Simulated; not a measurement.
Results of a calculation; reference values are marked as such.
Es13+, configuration [Hg] 5f4 6p2 (the NIST ground configuration).

Level of theory: scalar-relativistic Kohn-Sham, LDA (Slater exchange, VWN5 correlation), spin-polarised, spherical densities, finite nucleus; open shells are filled with parallel spins first (spin-orbit coupling, left out, can overturn this in heavy ions); Fermi nuclear charge, rms radius 5.85 fm (estimated from 0.836 A^(1/3) + 0.57 fm) (a radial shooting solver on a logarithmic mesh with Libxc functionals).

Energy parts (hartree):
total: -33730.4249
kinetic: 40986.0780
electron-nucleus: -85849.9262
Hartree: 11647.7474
exchange-correlation: -514.3242

Orbitals (lengths in bohr, moments of r in powers of bohr; <r^-3> diverges for s and p1/2; r(90%) holds 90 % of the orbital's charge):
orbital  occ.  eigenvalue (hartree)      <r>       <r^4>  r(90%)  <r^-3>
1s up       1             -5112.995  0.01221   1.315e-07  0.0228       -
1s down     1             -5112.988  0.01221   1.315e-07  0.0228       -
2s up       1             -991.3243  0.05118  0.00001732  0.0803       -
2s down     1             -991.3185  0.05118  0.00001732  0.0803       -
2p up       3             -802.7454  0.04874  0.00001708  0.0799   65270
2p down     3             -802.7384  0.04874  0.00001708  0.0799   65270
3s up       1             -262.7780   0.1323   0.0006090   0.195       -
3s down     1             -262.7441   0.1323   0.0006090   0.195       -
3p up       3             -211.3007   0.1382   0.0007709   0.207   16300
3p down     3             -211.2651   0.1382   0.0007708   0.207   16300
3d up       5             -171.4693   0.1262   0.0006015   0.195    1685
3d down     5             -171.4396   0.1262   0.0006014   0.195    1685
4s up       1             -76.23882   0.2841     0.01184   0.406       -
4s down     1             -76.21123   0.2841     0.01183   0.406       -
4p up       3             -59.45270   0.3093     0.01709   0.446    4465
4p down     3             -59.42596   0.3092     0.01707   0.446    4465
4d up       5             -44.29068   0.3195     0.02097   0.471   427.1
4d down     5             -44.26134   0.3194     0.02092   0.471   427.2
4f up       7             -28.87148   0.3093     0.02136   0.475   98.47
4f down     7             -28.83366   0.3092     0.02128   0.474   98.50
5s up       1             -24.20327   0.5739      0.1877   0.807       -
5s down     1             -24.09786   0.5729      0.1864   0.806       -
5p up       3             -18.74117   0.6458      0.3064   0.914    1184
5p down     3             -18.61556   0.6444      0.3037   0.912    1191
5d up       5             -13.43678   0.7312      0.5271    1.05   98.96
5d down     5             -13.29290   0.7290      0.5210    1.05   99.80
6s up       1              -9.83033    1.121       2.607    1.55       -
6s down     1              -9.64925    1.122       2.627    1.56       -
5f up       4              -8.34502   0.8847       1.238    1.31   16.34
5f down     0              -8.18069   0.8817       1.230    1.31   16.54
6p up       2              -8.06904    1.275       4.377    1.77   325.6
6p down     0              -7.89654    1.281       4.475    1.78   321.6

The highest occupied level is 6p up at -219.57 eV. The configuration is held as typed, so some empty levels lie below it. The density falls to 0.001 e/bohr^3 at r = 2.40 bohr. For comparison, the ionisation energy in NIST's Atomic Spectra Database is 252 eV (theoretical). In exact Kohn-Sham theory the highest level is minus the ionisation energy, but local and semilocal functionals leave it too shallow, through self-interaction and a potential that decays too fast; potentials with the right tail come closer. Summed over all electrons, <r^2> = 23.46 bohr^2, which gives a Langevin (diamagnetic) susceptibility term of -18.6 x 10^-6 cm^3/mol.

Run time: the calculation behind this took 0.37 s on one thread (processor not recorded).
